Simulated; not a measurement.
All-electron atom: Ra III in [Rn].

Method: Dirac Kohn-Sham, PBE, spin-unpolarised, spherical densities, point nucleus; computed with a radial shooting solver on a logarithmic mesh with Libxc functionals.

Energy parts (eV):
part                       energy
total                  -681637.11
kinetic                 817713.04
electron-nucleus      -1743445.09
Hartree                 256106.63
exchange-correlation    -12011.69

Orbitals (lengths in bohr, moments of r in powers of bohr; r(90%) holds 90 % of the orbital's charge):
orbital  occ.  eigenvalue (eV)  r(90%)   <1/r>      <r^2>       <r^4>
1s1/2       2        -104035.6  0.0268   113.8  0.0002958   2.468e-07
2s1/2       2        -19108.75  0.0953   28.49   0.004392  0.00003427
2p1/2       2        -18394.98  0.0829   28.40   0.003055  0.00001987
2p3/2       4        -15318.29  0.0957   21.65   0.004227  0.00003509
3s1/2       2        -4748.120   0.232   10.40    0.02841    0.001224
3p1/2       2        -4425.173   0.224   10.30    0.02565    0.001048
3p3/2       4        -3724.785   0.248   8.523    0.03185    0.001588
3d3/2       4        -3206.916   0.223   8.426    0.02405    0.001019
3d5/2       6        -3061.763   0.229   8.052    0.02571    0.001150
4s1/2       2        -1173.959   0.492   4.445     0.1334     0.02557
4p1/2       2        -1030.704   0.497   4.331     0.1340     0.02641
4p3/2       4        -852.4088   0.547   3.719     0.1628     0.03882
4d3/2       4        -622.3710   0.561   3.533     0.1647     0.04217
4d5/2       6        -589.2713   0.576   3.402     0.1742     0.04706
4f5/2       6        -288.1937   0.602   3.112     0.1749     0.05618
4f7/2       8        -279.9644   0.610   3.062     0.1799     0.05937
5s1/2       2        -253.7077    1.04   1.928     0.5996      0.5076
5p1/2       2        -200.5188    1.10   1.813     0.6630      0.6332
5p3/2       4        -161.4214    1.21   1.589     0.8103      0.9482
5d3/2       4         -84.4491    1.44   1.352      1.092       1.844
5d5/2       6         -78.8991    1.48   1.304      1.162       2.095
5f5/2       0          -8.3069    3.99  0.6084      6.851       113.5
5f7/2       0          -8.0271    4.15  0.5865      7.380       130.9
6s1/2       2         -46.9857    2.38  0.7867      3.126       14.10
6p1/2       2         -32.8648    2.74  0.6854      4.044       24.32
6p3/2       4         -27.0918    3.08  0.5997      5.105       38.80
7s1/2       0         -12.5705    5.56  0.3218      17.19       416.3

The highest occupied level is 6p3/2 at -27.092 eV. For comparison, the ionisation energy in NIST's Atomic Spectra Database is 31 eV (theoretical). In exact Kohn-Sham theory the highest level is minus the ionisation energy, but local and semilocal functionals leave it too shallow, through self-interaction and a potential that decays too fast; potentials with the right tail come closer. The density falls to 0.001 e/bohr^3 at r = 3.93 bohr. Summed over all electrons, <r^2> = 57.76 bohr^2, which gives a Langevin (diamagnetic) susceptibility term of -45.8 x 10^-6 cm^3/mol.

Run time: the run behind this took 0.19 s (wall time) on one thread (processor not recorded).
